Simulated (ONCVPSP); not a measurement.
# Cutoff test, uranium, ONCV

```
Element                 : U (Z = 92)
Generator               : ONCVPSP 4.0.1
Type                    : optimised norm-conserving Vanderbilt (ONCV)
Functional              : PBE
Relativity              : fully relativistic
Frozen core             : [Xe] 4f14 5d10
Valence charge          : 14
Reference configuration : 5f3 6s2 6p6 6d1 7s2
Partial waves           : 6s+7s: rc 2.50 bohr, ncon 4, nbas 8, qcut 3.7 1/bohr, 2 projectors; 6p: rc 1.80 bohr, ncon 3, nbas 6, qcut 4.6 1/bohr, 3 projectors, debl 3.7 Ha; 6d: rc 3.20 bohr, ncon 4, nbas 8, qcut 3.3 1/bohr, 2 projectors, debl 1.7 Ha; 5f: rc 1.95 bohr, ncon 4, nbas 8, qcut 9.2 1/bohr, 1 projector
Local potential         : polynomial inside 1.20 bohr (lpopt 5, dvloc0 6 Ha)
Core correction         : polynomial model core, fcfact 0.4
```

Open shells are filled in proportion to 2j + 1.

Task: For each optimised wave give the share of its norm inside rc, the residual kinetic energy above qcut (Ha) and the cutoffs (Ha) for errors of 10, 1, 0.1 and 0.01 mHa per electron.

Result:

```tsv
wave	norm inside rc	residual KE	10 mHa	1 mHa	0.1 mHa	0.01 mHa
6s	0.971	2.5e-04	2.3	5.3	15.6	29.0
7s	0.097	4.1e-04	2.1	5.8	13.4	34.5
6p j=3/2	0.478	1.9e-03	8.1	15.0	34.8	69.3
p projector 2 j=3/2	0.095	1.2e-02	10.8	21.2	39.3	52.1
p projector 3 j=3/2	0.067	1.1e-01	16.1	42.0	69.3	117.4
6p j=1/2	0.648	2.7e-03	7.3	20.2	46.3	92.7
p projector 2 j=1/2	0.107	1.6e-02	11.4	32.4	45.9	63.9
p projector 3 j=1/2	0.083	9.4e-02	15.5	34.3	52.3	93.0
6d j=5/2	0.532	7.5e-05	3.1	4.3	5.5	13.1
d projector 2 j=5/2	0.289	8.4e-04	4.3	5.6	11.1	21.3
6d j=3/2	0.594	1.6e-04	3.4	4.6	5.9	19.4
d projector 2 j=3/2	0.301	1.8e-03	4.5	6.0	14.1	26.1
5f j=7/2	0.779	6.7e-07	26.8	31.9	35.7	38.6
5f j=5/2	0.802	6.6e-07	27.1	32.2	36.0	38.7
```

The occupied waves need 32 Ha and 46 Ha for 1 and 0.1 mHa. Note: ghosts flagged at negative energy: s at -60.4 eV; GHOST(+) flagged for p3/2 at 216.3 eV, p1/2 at 299.0 eV. A true bound ghost makes a file unfit for plane-wave use. 1 of 4 tests not solved or not reliable.

Time and hardware: the ONCVPSP run behind this needed 11 s on one thread (processor not recorded).
